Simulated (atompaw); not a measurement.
## Pseudopotential generation for tin (Sn): PAW (atompaw), PBE, scalar-relativistic.

atompaw 4.2.0.5 was run on this input:

```
Sn 50
GGA-PBE scalarrelativistic loggrid 1500 logderivrange -4 5 226
5 5 4 0 0 0
5 0 1
5 1 3
0 0 0
c
c
c
c
v
c
c
c
v
c
v
2
2.15 1.80 2.00 1.45
y
-0.3
n
y
0.45
n
y
-0.05
n
custom rrkj gramschmidtortho besselshape
3 -0.5 vpsmatchnc
2.00
2.00
2.15
2.15
1.65
2.15
PWSCFOUT
UPFDX 0.0125d0 UPFXMIN -7.d0 UPFZMESH 50.d0
END
```

Command:

```bash
atompaw < Sn.input > Sn.log
```

The program printed (summary file):

```
Completed calculations for Sn (AE)

 Exchange-correlation type: GGA, Perdew-Burke-Ernzerhof

 Radial integration grid is logarithmic
 r0 =   1.7396511E-04 h =   8.6982553E-03   n =      1500 rmax =   8.0000000E+01

 Scalar relativistic calculation

 AEatom converged in  31 iterations
   nz     =  50.00
   delta  =       2.299053368949E-16

 All Electron Orbital energies:
  n  l      occupancy      energy
  1  0      2.0000000E+00 -2.1326239E+03
  2  0      2.0000000E+00 -3.2204387E+02
  3  0      2.0000000E+00 -6.2238020E+01
  4  0      2.0000000E+00 -9.9574837E+00
  5  0      1.0000000E+00 -8.3897606E-01
  2  1      6.0000000E+00 -2.8910481E+02
  3  1      6.0000000E+00 -5.1474892E+01
  4  1      6.0000000E+00 -6.7062255E+00
  5  1      3.0000000E+00 -3.1728559E-01
  3  2      1.0000000E+01 -3.4909098E+01
  4  2      1.0000000E+01 -2.0078117E+00

 Total energy
   Total                    :   -12353.89178213118612

 ---
 Completed calculations for Sn (SC)

 Exchange-correlation type: GGA, Perdew-Burke-Ernzerhof

 Radial integration grid is logarithmic
 r0 =   1.7396511E-04 h =   8.6982553E-03   n =      1500 rmax =   8.0000000E+01

 Scalar relativistic calculation

 SCatom converged in   2 iterations
   nz     =  50.00
   delta  =       8.593480854347E-18

 Valence Electron Orbital energies:
  n  l      occupancy      energy
   5  0      1.0000000E+00 -8.3897606E-01
   5  1      3.0000000E+00 -3.1728559E-01
   4  2      1.0000000E+01 -2.0078117E+00

 Total energy
   Total                    :   -12353.89178212982551
   Valence                  :     -441.25219121163678

 PAW parameters:
       lmax =            2
         rc =    2.1644634609837570
        irc =         1085
   rc_shape =    1.8030740945321695
    rc_vloc =    2.0014695075981659
    rc_core =    1.4506521589111741
   Vloc: VPS match (norm-conservation) with l= 3;e=  -5.0000E-01
   Projector type: RRKJ pseudization + Gram-Schmidt ortho.
   Bessel compensation charge shape zeroed at   1.8031E+00

 Number of basis functions     6
 No.   n  nodes  l      Energy         Cp coeff         Occ
  1    5    4    0   -0.8389761E+00  0.1000000E+01  0.1000000E+01
  2  999    5    0   -0.3000000E+00  0.6458603E-03  0.0000000E+00
  3    5    3    1   -0.3172856E+00  0.1000000E+01  0.3000000E+01
  4  999    4    1    0.4500000E+00  0.3506412E-02  0.0000000E+00
  5    4    1    2   -0.2007812E+01  0.1000000E+01  0.1000000E+02
  6  999    2    2   -0.5000000E-01  0.2524653E+01  0.0000000E+00

 Eigenvalues of overlap operator (in the basis of projectors):
    1        2.19512079E-01
    2        6.75941232E-01
    3        8.88256521E-01
    4        2.02514477E+00
    5        8.36150742E+00
    6        5.15001958E+05

 Orbital leakage outside PAW augmentation regions
   orb  is_core?  %out_of_sphere
   1 0    T           0.00
   2 0    T           0.00
   3 0    T           0.00
   4 0    T           0.04
   5 0    F          54.68
   2 1    T           0.00
   3 1    T           0.00
   4 1    T           0.19
   5 1    F          78.63
   3 2    T           0.00
   4 2    F           2.92

 Summary of PAW energies
   Total valence energy     :   -441.22580222473209
   Smooth energy            :     50.71975932854745
   One center               :   -491.94556155327956
   Smooth kinetic           :     49.71595004415764
   Vloc energy              :    -17.45031867325021
   Smooth exch-corr         :    -17.24635262211024
   One-center xc            :   -312.16188950893871
```

Note: ghost states, extra bound levels that the all-electron valence spectrum of the same l lacks: s at -388.9 eV, p at -107.3 eV. A true bound ghost makes a file unfit for plane-wave use.

The run took about 5.2 s on one core of a shared server CPU.
